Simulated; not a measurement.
Isoelectronic series with 91 electrons, each ion in its NIST ground configuration. All-electron calculation, Dirac Kohn-Sham, BLYP, spin-unpolarised, spherical densities, point nucleus; open shells are shared between the two j in proportion to 2j + 1. Program: a radial shooting solver on a logarithmic mesh with Libxc functionals. Total energies (hartree) and orbital eigenvalues (hartree) (* marks an orbital that is empty in some or all of the ions):

ion       configuration  E (hartree)      5f7/2     6d5/2*      5f5/2     6d3/2*
Pa     [Rn] 5f2 6d1 7s2  -27303.2910   -0.06314   -0.07453   -0.08865   -0.09135
Pu3+           [Rn] 5f5  -29691.9143   -1.00761   -0.82246   -1.04933   -0.85488
Bk6+           [Rn] 5f5  -32222.8090   -2.98204   -2.17099   -3.05221   -2.23889
Fm9+           [Rn] 5f5  -34903.2996   -5.48447   -3.88244   -5.58809   -3.99451
Lr12+          [Rn] 5f5  -37743.2755   -8.44093   -5.91365   -8.58410   -6.07936
Sg15+          [Rn] 5f5  -40754.9523  -11.81774   -8.24398  -12.00738   -8.47381
Mt18+          [Rn] 5f5  -43953.5524  -15.59503  -10.86106  -15.83881  -11.16661

5f7/2 drops below 6d5/2 between Pa and Pu3+. 5f7/2 drops below 6d3/2 between Pa and Pu3+. 5f5/2 drops below 6d3/2 between Pa and Pu3+.

Time and hardware: 7 timed runs behind this needed 0.18 to 0.19 s of wall time each (median 0.19 s), on one thread (processor not recorded).
